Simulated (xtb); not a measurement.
C6H15O, charge +3, singlet, at a GFN2-xTB geometry of the parent state (a state made from the parent by changing its charge); GFN1-xTB (xtb 6.7.1).

The xtb input:
```
$ xtb mol.xyz --gfn 1 --chrg 3 --uhf 0 --json

# file mol.xyz
22

C      1.51690442    -1.41971904    -0.24378573
C      1.40505215    -0.07373810     0.48414863
C      2.01623325     1.03976375    -0.36381501
C     -0.02692007     0.26556411     0.93788271
C     -1.05411537     0.38736354    -0.17379600
C     -2.37166067     0.98323651     0.26509911
O     -1.34287486    -1.02525699    -0.61158989
H      0.99879037    -2.21740868     0.29055638
H      1.20911345    -1.35273697    -1.29212350
H      2.56418651    -1.71381692    -0.27863193
H      1.99290782    -0.14922192     1.40299502
H      1.54026238     1.12375991    -1.33877963
H      3.07020753     0.83878908    -0.53175862
H      1.93627406     1.99739621     0.14226544
H      0.00382205     1.21808948     1.46647643
H     -0.37865578    -0.48306837     1.65105011
H     -0.64768996     0.92780748    -1.03290850
H     -2.77234369     0.44338393     1.11865954
H     -2.22326304     2.01889486     0.55474022
H     -3.10154716     0.96724142    -0.54110959
H     -1.90738052    -1.04673974    -1.40881562
H     -0.45464738    -1.46513842    -0.74429878
```

Output, abridged:

```
   ID    Z sym.   atoms
    1    6 C      1-6
    2    8 O      7
    3    1 H      8-22

           -------------------------------------------------
          |                Calculation Setup                |
           -------------------------------------------------

           -------------------------------------------------
          |                 G F N 1 - x T B                 |
           -------------------------------------------------

          ...................................................
          :                      SETUP                      :
          :.................................................:
          :  # basis functions                  58          :
          :  # atomic orbitals                  58          :
          :  # shells                           44          :
          :  # electrons                        42          :
          :  # halogen bonds                     0          :
          :  max. iterations                   250          :
          :  Hamiltonian                  GFN1-xTB          :
          :  restarted?                      false          :
          :  GBSA solvation                  false          :
          :  PC potential                    false          :
          :  electronic temp.          300.0000000     K    :
          :  accuracy                    1.0000000          :
          :  -> integral cutoff          0.2500000E+02      :
          :  -> integral neglect         0.1000000E-07      :
          :  -> SCF convergence          0.1000000E-05 Eh   :
          :  -> wf. convergence          0.2000000E-04 e    :
          :  Broyden damping             0.4000000          :
          :  net charge                          3          :
          :  unpaired electrons                  0          :
          ...................................................

 iter      E             dE          RMSdq      gap      omega  full diag
   1    -23.5711331 -0.235711E+02  0.695E+00    0.23       0.0  T
   2    -23.6312644 -0.601313E-01  0.431E+00    0.12       1.0  T
   3    -23.5960911  0.351733E-01  0.191E+00    0.18       1.0  T
   4    -23.6514508 -0.553597E-01  0.565E-01    0.22       1.0  T
   5    -23.6378099  0.136409E-01  0.569E-01    0.17       1.0  T
   6    -23.6489193 -0.111094E-01  0.377E-01    0.19       1.0  T
   7    -23.6507562 -0.183686E-02  0.387E-01    0.13       1.0  T
   8    -23.6610774 -0.103212E-01  0.120E-01    0.18       1.0  T
   9    -23.6620128 -0.935413E-03  0.331E-02    0.18       1.0  T
  10    -23.6620321 -0.192930E-04  0.175E-02    0.18       1.2  T
  11    -23.6620548 -0.226660E-04  0.321E-03    0.17       6.7  T
  12    -23.6620547  0.157527E-07  0.179E-03    0.17      11.9  T
  13    -23.6620549 -0.178089E-06  0.769E-04    0.17      27.7  T
  14    -23.6620550 -0.477464E-07  0.155E-04    0.17     137.7  T
  15    -23.6620550 -0.126657E-08  0.362E-05    0.17     588.8  T

   *** convergence criteria satisfied after 15 iterations ***

         :::::::::::::::::::::::::::::::::::::::::::::::::::::
         ::                     SUMMARY                     ::
         :::::::::::::::::::::::::::::::::::::::::::::::::::::
         :: total energy             -23.358201228199 Eh    ::
         :: gradient norm              0.134363381167 Eh/a0 ::
         :: HOMO-LUMO gap              0.173741249255 eV    ::
         ::.................................................::
         :: SCC energy               -23.662054970482 Eh    ::
         :: -> electrostatic           0.825080704541 Eh    ::
         :: repulsion energy           0.312864109004 Eh    ::
         :: dispersion energy         -0.009010366721 Eh    ::
         :: halogen bond corr.         0.000000000000 Eh    ::
         :: add. restraining           0.000000000000 Eh    ::
         :: total charge               3.000000000000 e     ::
         :::::::::::::::::::::::::::::::::::::::::::::::::::::

[...]
        31                         -0.5969554             -16.2440
        32                         -0.5929252             -16.1343
       ...                                ...                  ...
        58                         -0.0343070              -0.9335
      -------------------------------------------------------------
                  HL-Gap            0.0063849 Eh            0.1737 eV
             Fermi-level           -1.0180885 Eh          -27.7036 eV

  Mulliken/CM5 charges         n(s)   n(p)   n(d)
     1C    -0.09026 -0.24353   1.071  3.019  0.000
     2C     0.02421 -0.05127   1.123  2.853  0.000
     3C    -0.05860 -0.21030   1.072  2.987  0.000
     4C    -0.02864 -0.13536   1.088  2.941  0.000
     5C     0.22573  0.16785   1.090  2.684  0.000
     6C    -0.03848 -0.18741   1.068  2.971  0.000
     7O    -0.41681 -0.77413   1.701  4.715  0.000
     8H     0.13973  0.19347   0.860  0.000  0.000
     9H     0.13933  0.19381   0.861  0.000  0.000
    10H     0.24755  0.29993   0.752  0.000  0.000
    11H     0.30135  0.36001   0.699  0.000  0.000
    12H     0.19306  0.24625   0.807  0.000  0.000
    13H     0.23228  0.28491   0.768  0.000  0.000
    14H     0.15854  0.21126   0.841  0.000  0.000
    15H     0.15071  0.20813   0.849  0.000  0.000
    16H     0.15011  0.20949   0.850  0.000  0.000
    17H     0.11926  0.18473   0.881  0.000  0.000
    18H     0.20487  0.25967   0.795  0.000  0.000
    19H     0.16389  0.21688   0.836  0.000  0.000
    20H     0.24310  0.29719   0.757  0.000  0.000
    21H     0.50636  0.67202   0.494  0.000  0.000
    22H     0.43271  0.59640   0.567  0.000  0.000

Wiberg/Mayer (AO) data.
largest (>0.10) Wiberg bond orders for each atom

 ---------------------------------------------------------------------------
     #   Z sym  total        # sym  WBO       # sym  WBO       # sym  WBO
 ---------------------------------------------------------------------------
     1   6 C    3.948 --     2 C    1.071     8 H    0.946     9 H    0.871
                            10 H    0.775
     2   6 C    3.919 --     3 C    1.105     1 C    1.071     4 C    0.881
                            11 H    0.663
     3   6 C    3.916 --     2 C    1.105    14 H    0.942    13 H    0.796
                            12 H    0.785
     4   6 C    3.883 --    15 H    0.948    16 H    0.946     2 C    0.881
                             5 C    0.878
     5   6 C    3.776 --     6 C    1.044    17 H    0.923     4 C    0.878
                             7 O    0.795
     6   6 C    3.874 --     5 C    1.044    19 H    0.951    18 H    0.841
                            20 H    0.757
     7   8 O    2.330 --     5 C    0.795    22 H    0.752    21 H    0.729
     8   1 H    0.974 --     1 C    0.946
     9   1 H    0.977 --     1 C    0.871
    10   1 H    0.890 --     1 C    0.775
    11   1 H    0.875 --     2 C    0.663
    12   1 H    0.952 --     3 C    0.785
    13   1 H    0.896 --     3 C    0.796
    14   1 H    0.953 --     3 C    0.942
    15   1 H    0.974 --     4 C    0.948
    16   1 H    0.972 --     4 C    0.946
    17   1 H    0.984 --     5 C    0.923
    18   1 H    0.934 --     6 C    0.841
    19   1 H    0.968 --     6 C    0.951
    20   1 H    0.889 --     6 C    0.757
    21   1 H    0.747 --     7 O    0.729
    22   1 H    0.835 --     7 O    0.752
 ---------------------------------------------------------------------------

Topologies differ in total number of bonds
Writing topology from bond orders to xtbtopo.mol

 dipole moment from electron density (au)
     X       Y       Z
   0.2893  -0.2542  -1.0837  total (Debye):    2.923

           -------------------------------------------------
          | TOTAL ENERGY              -23.358201228199 Eh   |
          | GRADIENT NORM               0.134363381167 Eh/α |
          | HOMO-LUMO GAP               0.173741249255 eV   |
           -------------------------------------------------

normal termination of xtb
```
